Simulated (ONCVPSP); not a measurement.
**Building the ONCV potential for polonium (PBE, scalar-relativistic).**

```
Element                 : polonium
Generator               : ONCVPSP 4.0.1
Type                    : optimised norm-conserving Vanderbilt (ONCV)
Functional              : PBE
Relativity              : scalar-relativistic
Frozen core             : [Xe] 4f14 5d10
Valence charge          : 6
Reference configuration : 6s2 6p3.75 (charge +0.25)
Partial waves           : 6s: rc 1.50 bohr, ncon 3, nbas 7, qcut 4.3 1/bohr, 2 projectors, debl 2.6 Ha; 6p: rc 1.75 bohr, ncon 4, nbas 9, qcut 5.3 1/bohr, 2 projectors, debl 3.1 Ha
Local potential         : polynomial inside 1.35 bohr (lpopt 4, dvloc0 0 Ha)
Core correction         : polynomial model core, fcfact 0.6
```

All-electron outer shells of the reference configuration (PBE, scalar-relativistic, ld1.x):

| shell | level (eV) | outermost node (bohr) | outermost maximum (bohr) |
| --- | --- | --- | --- |
| 5p | -108.20 | 0.47 | 0.83 |
| 5d | -35.23 | 0.50 | 0.99 |
| 6s | -18.82 | 0.96 | 1.79 |
| 6p | -7.36 | 1.11 | 2.30 |

Q: Does the generator finish with these settings?

A: No. ONCVPSP 4.0.1 stopped with "ERROR pspot: first pseudo wave function has node, program will stop": the optimised pseudo-wave of the first projector has a node, so the radial equation cannot be inverted for a potential. It happened in the s channel.

Run time: the ONCVPSP run behind this lasted 0.31 s of wall time on one thread (processor not recorded).
